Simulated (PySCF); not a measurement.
(MeGaO)3 ring, C3H9Ga3O3.
Bonds: Ga1–C2, Ga1–O3, Ga1–O9, O3–Ga4, Ga4–C5, Ga4–O6, O6–Ga7, Ga7–C8, Ga7–O9. Hydrogens: H10, H11, H12 on C2; H13, H14, H15 on C5; H16, H17, H18 on C8.

Method: PySCF 2.14.0, PBE0-D3(BJ)/def2-SVP geometry optimisation, gas phase; density fitting, grid level 1; the optimiser is geomeTRIC in internal coordinates, started from a GFN2-xTB structure with every atom displaced at random (about 0.03 Å).

Step 0: E = -166480.2195 eV
```
atom  x, y, z in Å  |  force x, y, z in eV/Å
Ga1    -0.1855   -1.7977    0.5586   -1.149   1.292   0.913
C2     -0.5264   -3.6349    1.1683    0.884   1.257   1.640
O3      0.5235   -1.3186   -0.9994    0.555   0.373  -0.234
Ga4     0.9548    0.3449   -1.5947   -0.990   0.214   0.124
C5      1.7826    0.6961   -3.3641   -1.612   3.017   1.521
O6      0.2150    1.6467   -0.5427    0.826  -0.513  -0.943
Ga7    -0.5903    1.3786    1.0108   -0.624   0.866   1.026
C8     -1.2356    2.9204    2.1464   -1.652  -1.594  -0.335
O9     -0.8311   -0.3038    1.5353    0.733  -1.628  -0.789
H10    -1.4671   -3.6999    1.7281   -0.062   0.062  -0.028
H11    -0.5216   -4.2936    0.3411    0.035  -1.045  -1.153
H12     0.3129   -3.8876    1.8746   -0.597  -0.011  -0.518
H13     1.1692    1.5314   -3.8879    1.106  -1.262   0.808
H14     1.7638   -0.1865   -3.9030    0.079  -2.139  -1.494
H15     2.7927    1.0183   -3.1333    0.500   0.268  -0.304
H16    -2.2469    2.6745    2.6072    1.026  -0.003  -0.450
H17    -0.5687    3.1116    2.9622    0.773   0.211   0.717
H18    -1.3976    3.8169    1.5703    0.170   0.636  -0.501
```

Step 1: E = -166480.7164 eV
```
atom  x, y, z in Å  |  force x, y, z in eV/Å
Ga1    -0.2453   -1.7345    0.5646   -0.373   0.178   0.190
C2     -0.5086   -3.5621    1.1795    0.164   0.132  -0.016
O3      0.4901   -1.2808   -0.9928    0.283  -0.030  -0.145
Ga4     0.8669    0.3617   -1.6080   -0.247  -0.074  -0.107
C5      1.7649    0.7001   -3.3103   -0.067  -0.205   0.495
O6      0.1878    1.6475   -0.5637    0.132  -0.007  -0.027
Ga7    -0.6163    1.3720    1.0113   -0.080   0.277   0.136
C8     -1.2285    2.8496    2.1256   -0.210  -0.017  -0.026
O9     -0.8390   -0.3241    1.5224    0.195  -0.293  -0.153
H10    -1.4496   -3.6390    1.7395   -0.049  -0.032  -0.038
H11    -0.4963   -4.2573    0.3289   -0.032  -0.041   0.061
H12     0.3153   -3.8134    1.8637    0.013  -0.099   0.000
H13     1.2184    1.4917   -3.8277   -0.040   0.168  -0.193
H14     1.7744   -0.2212   -3.9073    0.088   0.053  -0.053
H15     2.7893    1.0410   -3.1044    0.045  -0.014  -0.140
H16    -2.1960    2.5842    2.5778    0.022  -0.030   0.033
H17    -0.5175    3.0350    2.9449    0.025   0.045  -0.053
H18    -1.3663    3.7664    1.5339    0.130  -0.011   0.035
```

Problem. Estimate the geometry and energy of step 2. (The exact step hangs on the optimiser's Hessian estimate; all steps are aligned on step 1, rigid shifts and turns removed.)

Solution. E = -166480.7444 eV, largest force 0.163 eV/Å
```
atom  x, y, z in Å  |  force x, y, z in eV/Å
Ga1    -0.2702   -1.7232    0.5565   -0.109  -0.058   0.039
C2     -0.4968   -3.5556    1.1751    0.049   0.034  -0.050
O3      0.4886   -1.2870   -1.0004    0.133  -0.065  -0.070
Ga4     0.8301    0.3569   -1.6209   -0.095  -0.032  -0.014
C5      1.7631    0.6875   -3.2977   -0.059  -0.056   0.096
O6      0.1746    1.6505   -0.5704    0.021  -0.003   0.065
Ga7    -0.6286    1.3895    1.0122   -0.013   0.067   0.015
C8     -1.2372    2.8549    2.1384   -0.040   0.043  -0.010
O9     -0.8412   -0.3187    1.5110    0.067   0.044  -0.050
H10    -1.4399   -3.6478    1.7309   -0.017  -0.030  -0.010
H11    -0.4831   -4.2578    0.3289   -0.021   0.015   0.045
H12     0.3280   -3.8121    1.8564    0.015  -0.023   0.013
H13     1.2392    1.4818   -3.8467    0.025   0.014  -0.068
H14     1.7948   -0.2315   -3.9015    0.021   0.075   0.014
H15     2.7899    1.0260   -3.0952    0.008  -0.007  -0.025
H16    -2.1979    2.5892    2.6008   -0.019  -0.002   0.025
H17    -0.5115    3.0363    2.9466   -0.002   0.002  -0.037
H18    -1.3581    3.7780    1.5536    0.035  -0.017   0.022
```

The energy changes by -0.0279 eV. The first-order estimate −F·Δx gives -0.0419 eV and the mean of the old and new forces, exact on a quadratic surface, -0.0277 eV. The step makes an angle of 64° with the force vector and moves no atom by more than 0.039 Å.

What follows is the cost of the whole optimisation. Time: 1.9 min wall, 4.5 min CPU; peak memory 1.6 GiB. Hardware: Intel Xeon 6975P-C, 2 threads, no GPU, shared host.
